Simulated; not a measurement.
Spin polarisation of the 6p3 shell in the astatine ion At2+. Start: [Hg] 6p(up 1.5, down 1.5); electrons of 6p are moved from spin down to spin up, other shells keep equal spins. Method: scalar-relativistic Kohn-Sham, PBEsol, spin-polarised, spherical densities, finite nucleus; Fermi nuclear charge, rms radius of each element as measured or else 0.836 A^(1/3) + 0.57 fm; computed with a radial shooting solver on a logarithmic mesh with Libxc functionals.

| moment (Bohr magnetons) | E - E(0) (eV) | e(6p up) (eV) | e(6p down) (eV) | 6s down minus up (eV) | 5d down minus up (eV) |
|---|---|---|---|---|---|
| 0 | 0.000 | -23.139 | -23.139 | 0.000 | 0.000 |
| 0.75 | -0.111 | -23.416 | -22.824 | 0.505 | 0.109 |
| 1.5 | -0.445 | -23.661 | -22.466 | 1.019 | 0.219 |
| 2.25 | -1.009 | -23.875 | -22.061 | 1.547 | 0.332 |
| 3 | -1.806 | -24.059 | -21.613 | 2.089 | 0.449 |

At moment 3 the spin-polarisation energy is -1.806 eV and the 6p exchange splitting 2.446 eV, that is 0.815 eV per Bohr magneton; E = -I m^2/4 would give I = 0.803 eV.

Run times: 5 timed runs behind this needed 0.31 to 0.32 s of wall time each (median 0.32 s), on one thread (processor not recorded).
